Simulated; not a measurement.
Mulliken charges of C2H4SeSi (`C=C1[SiH2][Se]1`) from r2SCAN/def2-TZVPP (PBE0-D4/def2-TZVP geometry).

```
atom   x (Å)   y (Å)   z (Å)  charge (e)
  C1  -0.574   1.478  -0.213      -0.199
  C2  -0.156   0.226  -0.273      -0.128
 Si3   0.592  -1.266   0.426       0.373
 Se4  -0.154  -1.113  -1.691      -0.113
  H5  -1.027   1.987  -1.057       0.093
  H6  -0.469   2.041   0.709       0.091
  H7   2.052  -1.318   0.658      -0.058
  H8  -0.172  -2.093   1.385      -0.058
```

Task: By hand: the dipole of these point charges (1 e Å = 4.8032 D).

Result: Σ q r = (0.125, -0.101, 0.275) e Å, of length 0.319 e Å = 1.53 D.

Task: How does the dipole of the full density compare? (Estimate.)

Result: Computed: (0.077, 0.038, 0.275) e Å, 1.38 D; the point charges give 1.11 times that, at 27° from its direction.

Point charges leave out the atoms' own dipoles, such as those of lone pairs, and Mulliken's split depends on the basis, so the two needn't agree.

Wall times of runs on this molecule (8 atoms): PBE0-D4/def2-TZVPP single point, 6 s; PBE0-D4/def2-TZVP relaxation, 46 s; PBE0-D4/def2-TZVP vibrational analysis, 3.5 min. They ran on 2 threads of Arm Neoverse V1. The hosts were shared with other jobs. The program was a development build.
